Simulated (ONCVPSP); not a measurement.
Before and after: ONCV potential for francium

| Item | Value |
| --- | --- |
| Element | francium (Fr) |
| Generator | ONCVPSP 4.0.1 |
| Type | optimised norm-conserving Vanderbilt (ONCV) |
| Functional | BLYP |
| Relativity | scalar-relativistic |
| Frozen core | [Xe] 4f14 5d10 |
| Valence charge | 9 |
| Reference configuration | 6s2 6p6 7s0.5 7p0.5 |
| Partial waves | 6s+7s: rc 2.65 bohr, ncon 4, nbas 7, qcut 4.6 1/bohr, 2 projectors; 6p+7p: rc 3.50 bohr, ncon 3, nbas 7, qcut 5 1/bohr, 3 projectors, debl 3.3 Ha; d scattering state at 0.03 Ha: rc 2.65 bohr, ncon 4, nbas 9, qcut 3.6 1/bohr, 1 projector; f scattering state at 0.16 Ha: rc 2.75 bohr, ncon 4, nbas 7, qcut 4 1/bohr, 2 projectors, debl 1.6 Ha |
| Local potential | polynomial inside 1.95 bohr (lpopt 5, dvloc0 4 Ha) |
| Core correction | none |

All-electron outer shells of the reference configuration (BLYP, scalar-relativistic, ld1.x):

```json
{"shell": "5d", "level (eV)": "-58.09", "outermost node (bohr)": "0.47", "outermost maximum (bohr)": "0.90"}
{"shell": "6s", "level (eV)": "-29.03", "outermost node (bohr)": "0.88", "outermost maximum (bohr)": "1.58"}
{"shell": "6p", "level (eV)": "-12.72", "outermost node (bohr)": "1.01", "outermost maximum (bohr)": "1.93"}
{"shell": "7s", "level (eV)": "-2.56", "outermost node (bohr)": "2.12", "outermost maximum (bohr)": "4.47"}
{"shell": "7p", "level (eV)": "-0.85", "outermost node (bohr)": "2.80", "outermost maximum (bohr)": "7.00"}
```

Change: all radii scaled by about 0.87 (s 2.30, p 3.02, d 2.30, f 2.38 bohr); local potential polynomial inside 1.68 bohr (lpopt 5, dvloc0 4 Ha).

Cutoffs: the cutoffs (Ha) at which the residual kinetic energy of the hardest occupied pseudo-wave falls to 1 and 0.1 mHa per electron; they do not see the model core or the augmentation charge, which bear on the density cutoff. Errors are all-electron minus pseudo energies relative to the spin-unpolarised reference configuration.

Task: Predict the effect on cutoff, ghosts and configuration errors.

Result: The potential gets harder (7.2 Ha and 8.7 Ha → 8.5 Ha and 10 Ha); the errors of the 4 common tests hardly move; neither file shows a bound ghost. A smaller radius makes the pseudo-wave follow the all-electron one further in, where it bends more sharply, so more plane waves are needed.

```tsv
quantity	base	changed
cutoff, loose	7.2 Ha	8.5 Ha
cutoff, tight	8.7 Ha	10 Ha
loose cutoff by channel	s 7.2 Ha, p 4.3 Ha	s 8.5 Ha, p 6.4 Ha
bound ghosts	none	none
GHOST(+) flags under 300 eV	none	s at 91.4 eV, p at 173.1 eV
error for 6s2 6p6 7s1 7p0, meV [ΔE -0.82 eV]	0.0	0.0
error for 6s2 6p6 7s0 7p0, meV [ΔE 3.23 eV]	-0.2	-0.2
error for 6s2 6p6 7s0.5 7p0, meV [ΔE 0.71 eV]	-0.2	-0.2
error for 6s2 6p6 6d0.5 7s0.5 7p0, meV [ΔE 0.16 eV]	-1.5	-1.4
```

Base: The cutoffs count occupied waves only; projector 2 of the f channel, the hardest unoccupied one, needs 33 Ha at the loose tolerance. Changed file: The cutoffs count occupied waves only; projector 2 of the f channel, the hardest unoccupied one, needs 37 Ha at the loose tolerance.

Time and hardware: of two timed runs behind this, the shorter took 6.1 s of wall time and the longer 6.6 s, on one thread (processor not recorded).
